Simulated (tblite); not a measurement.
C₅H₉FO₂Si₂.
SMILES with atom numbers: `[CH3:1][O:2][C:3](=[O:4])[C@@H:5]([SiH3:6])[C:7]#[C:8][SiH2:9][F:10]` (hydrogens: H11, H12, H13 on C1; H14 on C5; H15, H16, H17 on Si6; H18, H19 on Si9)

A start from a force field or distance geometry was refined with GFN2-xTB geometry optimisation, gas phase in tblite 0.8.0. Values at the start:

```
  coordinate    start
       C1–O2  1.407 Å
      C1–H11  1.113 Å
       O2–C3  1.413 Å
       C3=O4  1.269 Å
       C3–C5  1.497 Å
      C5–Si6  1.874 Å
       C5–C7  1.470 Å
      C5–H14  1.101 Å
     Si6–H15  1.479 Å
       C7≡C8  1.225 Å
      C8–Si9  1.824 Å
     Si9–F10  1.665 Å
     Si9–H18  1.465 Å
     Si9–H19  1.465 Å
    C1–O2–C3   121.6°
    O2–C3–O4   120.6°
    O2–C3–C5   120.9°
   C3–C5–Si6   110.7°
    C3–C5–C7   110.4°
    O4–C3–C5   118.5°
   Si6–C5–C7   105.7°
  C8–Si9–F10   109.8°
 C1–O2–C3–O4      -1°
O2–C3–C5–Si6      63°
```

Question: How do these coordinates change at the GFN2-xTB level?

Answer: 
| coordinate | GFN2-xTB (Å or °) | change |
| --- | --- | --- |
| O2–C3 | 1.347 | -0.066 |
| C3=O4 | 1.203 | -0.066 |
| C5–Si6 | 1.933 | +0.059 |
| Si9–F10 | 1.614 | -0.051 |
| C5–C7 | 1.437 | -0.033 |
| C1–H11 | 1.092 | -0.021 |
| C7≡C8 | 1.206 | -0.019 |
| Si6–H15 | 1.461 | -0.018 |
| C8–Si9 | 1.838 | +0.014 |
| C1–O2 | 1.420 | +0.013 |
| Si9–H18 | 1.455 | -0.010 |
| C5–H14 | 1.092 | -0.009 |
| Si9–H19 | 1.457 | -0.008 |
| C3–C5 | 1.494 | -0.003 |
| O2–C3–C5 | 110.1 | -10.8 |
| O4–C3–C5 | 126.3 | +7.8 |
| C1–O2–C3 | 116.1 | -5.5 |
| C3–C5–Si6 | 105.9 | -4.8 |
| Si6–C5–C7 | 109.2 | +3.5 |
| O2–C3–O4 | 123.4 | +2.8 |
| C8–Si9–F10 | 107.0 | -2.8 |
| C3–C5–C7 | 112.5 | +2.1 |
| O2–C3–C5–Si6 | 89 | +26 |
| C1–O2–C3–O4 | 0 | +1 |

The energy falls by 71.1 kJ/mol over 121 L-BFGS steps, the largest force on an atom goes from 4.32 to 0.010 eV/Å, and the atoms move by 0.399 Å rms after alignment. Among the bonds, O2–C3 and C3=O4 change most and about equally (-0.066 Å). Bonds longer at the end by more than 0.005 Å: 3 of 18; shorter: 12. Among the dihedrals that turn most is H11–C1–O2–C3, from 94° to 52°. Rotational constants go from 1732, 376.3, 327.2 to 1731, 378.8, 337.0 MHz.

Its lowest GFN2-xTB frequency is 4 cm⁻¹, too small to tell a flat minimum from a shallow saddle. One conformer, not necessarily the lowest. 3 starts were optimised and ended at 0.00, 0.66 and 3.22 kcal/mol (GFN2-xTB); the lowest of these is shown.

These are computed values.

Wall-clock times with 19 atoms in the input: GFN2-xTB harmonic vibrations run, 1.6 s; GFN2-xTB geometry optimisation, 1.9 s. They ran on one thread of Arm Neoverse N1. Each time covers all that its run computed. The hosts were shared, so the times are rough.
